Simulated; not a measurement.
Reactions of `CBI`.

Program: an electronic-structure code. Geometries: PBE0-D4/def2-TZVP. ΔE: electronic, gas phase. CBS: MP2 limit from def2 TZ/QZ plus the TZ coupled-cluster correction, frozen cores. This one scheme is used for every species. Functionals use def2-TZVPP. def2 core potentials past Kr. For Ge, I, In outer-core shells are correlated without core-valence functions, which leaves a few kJ/mol of doubt a bond. Scalar relativity is left out up to krypton. One conformer a species, not always the lowest.

| reaction | PBE0-D4 (kJ/mol) | MP2/CBS(def2) (kJ/mol) | CCSD(T)/CBS(def2) (kJ/mol) |
| --- | --- | --- | --- |
| `CBI` + `C[O][In]([CH3])[Cl]` → `BI` + `CC[O][In]([CH3])[Cl]` | 44 | 41 | 39 |
| `CBI` + `C=CC(=C)I` → `C=C(I)BC` + `C=CI` | 87 | 90 | 83 |
| `CBI` + `[SiH3]O[SiH2][SiH3]` → `CBO[SiH2][SiH3]` + `[SiH3]I` | -47 | -37 | -39 |
| `CBI` + `BNC` → `BN(C)BC` + HI | -12 | -10 | -15 |
| `CBI` + `NBN` → `CBNBN` + HI | -45 | -37 | -45 |
| `CBI` + `BO` → `BOC` + `BI` | 107 | 113 | 105 |
| `CBI` + `N[Si]1(F)C=N1` → `CB[Si]1(N)C=N1` + `FI` | 369 | 411 | 385 |
| `CBI` + `S[SiH2][GeH3]` → `CS[SiH2][GeH3]` + `BI` | 69 | 67 | 67 |
| `CBI` + `FCN[SiH2]F` → `CB(F)I` + `FCN[SiH3]` | 6 | 19 | 16 |

Largest T1 diagnostic: 0.018, for `CB[Si]1(N)C=N1`.

Wall-clock times of runs on species here: PBE0-D4/def2-TZVP vibrational analysis (18 runs), 3.6 s to 4.4 min each. They ran on 2 to 4 threads of various AMD EPYC, Arm Neoverse and Intel Xeon processors (where recorded). Some shared hosts; development build.
